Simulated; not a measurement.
Coherent X-ray form factor from a spherical all-electron density. Calculated with a radial shooting solver on a logarithmic mesh with Libxc functionals: scalar-relativistic Kohn-Sham, r2SCAN, spin-polarised, spherical densities, finite nucleus; meta-GGA in the generalised Kohn-Sham scheme; Fermi nuclear charge, rms radius of each element as measured or else 0.836 A^(1/3) + 0.57 fm.

| sin(theta)/lambda (1/angstrom) | f0 (electrons) |
|---|---|
| 0.05 | 87.885 |
| 0.1 | 84.879 |
| 0.15 | 80.746 |
| 0.2 | 76.230 |
| 0.25 | 71.818 |
| 0.3 | 67.741 |
| 0.4 | 60.711 |
| 0.5 | 54.830 |
| 0.6 | 49.709 |
| 0.8 | 41.272 |
| 1 | 34.870 |
| 1.25 | 28.714 |
| 1.5 | 23.832 |
| 2 | 17.312 |

The species is in the configuration that NIST lists as its ground one. Which atom or ion scatters so?

Answer. The protactinium ion Pa2+, [Rn] 5f2 6d1. Extrapolating in s^2 from the first two rows gives f0(0) = 88.9, near the electron count 89; among species with that count, the fall with angle is slower the higher Z, and the table is that of Z = 91; from so few rows the species is fixed only to a neighbour or two.

The calculation behind this took 0.44 s (wall time) on one thread (processor not recorded).
